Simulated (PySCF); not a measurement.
Isomers of C5H12O3Si, one GFN2-xTB conformer each. Single-point energies are computed at PBE0/pcSseg-1 (PySCF, gas phase, no added dispersion term), electronic only.

Question: Rank them by PBE0/pcSseg-1 energy, lowest first (kJ/mol).
A. `[CH2:1]=[C:2]([O:3][SiH2:4][OH:5])[O:6][CH:7]([CH3:8])[CH3:9]` with C1–C2–O3–Si4 -179°, C2–O3–Si4–O5 -179°, O3–Si4–O5–H -179°, C1–C2–O6–C7 3°, C2–O6–C7–C8 -160°
B. `[CH3:1][CH:2]([CH3:3])[O:4][C:5](=[O:6])[O:7][CH2:8][SiH3:9]` with C1–C2–O4–C5 151°, C2–O4–C5–O6 -1°, O4–C5–O7–C8 179°, C5–O7–C8–Si9 -74°
C. `[CH3:1][O:2][C:3](=[O:4])[CH2:5][SiH2:6][CH2:7][CH2:8][OH:9]` with C1–O2–C3–O4 1°, O2–C3–C5–Si6 84°, C3–C5–Si6–C7 174°, C5–Si6–C7–C8 173°, Si6–C7–C8–O9 63°
D. `[CH3:1][O:2][Si@@H:3]1[O:4][C@@H:5]([CH3:6])[C@@H:7]([CH3:8])[O:9]1` with C1–O2–Si3–O4 -98°, O2–Si3–O4–C5 -134°, Si3–O4–C5–C6 -94°, O4–C5–C7–C8 -151°, C5–C7–O9–Si3 15°
E. `[CH3:1][CH2:2][O:3][C:4](=[O:5])[C@H:6]([CH3:7])[O:8][SiH3:9]` with C1–C2–O3–C4 163°, C2–O3–C4–O5 0°, O3–C4–C6–C7 -75°, C4–C6–O8–Si9 24°
F. `[CH3:1][O:2][C:3]([CH3:4])([CH3:5])[SiH2:6][C:7](=[O:8])[OH:9]` with C1–O2–C3–C4 63°, O2–C3–Si6–C7 179°, C3–Si6–C7–O8 1°, Si6–C7–O9–H 180°

Answer: D (0.0), A (142.5), E (182.7), B (239.9), C (247.5), F (280.7).

As drawn, the lowest has an Si–O bond, which the highest lacks; the highest has a C=O bond, an O–H bond and a C(=O)–O unit, which the lowest lacks. Neighbours about 10 kJ/mol apart or less (CC(C)OC(=O)OC[SiH3] and COC(=O)C[SiH2]CCO) can change places with a better method, another conformer or zero-point energy. GFN2-xTB itself gives, in the same order: 0.0, 144.5, 207.4, 309.1, 410.8, 441.9. Both levels put the same isomer lowest; measured from each level's own lowest isomer, the values differ by up to 163.3 kJ/mol (COC(=O)C[SiH2]CCO: 410.8 against 247.5).

Which frontier levels, dipoles and rotational constants go with these structures?

```tsv
SMILES	HOMO (eV, PBE0/pcSseg-1)	LUMO (eV)	dipole (D)	A, B, C (MHz)
CO[Si@@H]1O[C@@H](C)[C@@H](C)O1	-7.73	1.24	0.92	3065, 907.6, 773.9
C=C(O[SiH2]O)OC(C)C	-6.25	0.89	2.86	2517, 746.2, 632.0
CCOC(=O)[C@H](C)O[SiH3]	-7.86	-0.04	3.79	2849, 726.4, 623.7
CC(C)OC(=O)OC[SiH3]	-8.18	0.79	0.55	3353, 604.5, 589.4
COC(=O)C[SiH2]CCO	-7.86	0.15	2.82	3531, 492.3, 486.7
COC(C)(C)[SiH2]C(=O)O	-7.46	-0.46	0.54	2818, 747.6, 683.0
```

Run times: 6 timed runs behind this (PBE0/pcSseg-1 NMR shielding; inputs of 21 atoms) needed 37 s to 1.8 min of wall time each (median 44 s), on one thread of various Arm Neoverse and Intel Xeon processors. The hosts were shared, so the times are rough.
